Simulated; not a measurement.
**Relative stability**

Two relaxed structures of C2H4BF, closed shell (PBE0-D4/def2-TZVP; forces vanish, vibrations not checked).

A:

```xyz
8
angstrom
B -0.0661 0.3679 -0.6349
C 0.0977 -0.0067 0.7779
C -0.7013 -0.7858 0.0198
F 2.0924 -2.4090 -0.0581
H 0.1448 1.0596 -1.5680
H 1.4471 -1.7456 -0.0585
H 0.4408 0.0568 1.8020
H -1.3239 -1.6639 0.1275
```

B:

B1  (0.390, 0.190, 0.552)
C2  (-0.498, 1.105, -0.179)
C3  (0.288, -1.145, -0.094)
F4  (0.934, -2.224, 0.275)
H5  (-1.089, 0.774, -1.031)
H6  (-0.644, 2.158, 0.053)
H7  (1.082, 0.431, 1.494)
H8  (-0.344, -1.369, -0.957)
(Å)

Computed with an electronic-structure code (basis: def2-TZVPP); correlated methods freeze the cores. B3LYP uses VWN-RPA correlation.

Question: Which structure is lower at CCSD(T), and by how much? (To be estimated.)

Answer: Computed: A, by 13.81 kcal/mol (electronic energy, against the other). By their contacts, A is a complex of C₂H₃B ([BH]1[CH][CH]1) + HF and B is C₂H₄BF ([CH2][BH][CH][F]).

All methods give the same order:

```tsv
method	E(B) − E(A) (kcal/mol)
PBE-D4	8.22
r2SCAN-D4	10.77
PBE0-D4	14.62
B3LYP-D4	11.45
wB97M-V	18.29
HF	25.67
MP2	19.67
CCSD	17.98
CCSD(T)	13.81
```

The T1 diagnostic stays at or below 0.019. The restricted Hartree–Fock reference is unstable towards an unrestricted one at one or more of these structures. A large double-excitation amplitude points to some diradical character; no triplet was computed.

Labels in which every atom is bracketed show which atoms are joined, not bond orders.

For scale, one of the runs: CCSD(T)/def2-TZVPP, 180 basis functions, launched by `dft run in.yaml --threads 2 --pin off --events-out ev --progress --plain --max-ram 4352MiB`. Time: 41 s of wall clock on 2 CPU threads of an Arm Neoverse V1; the host was shared. Peak host memory: 1.9 GiB.
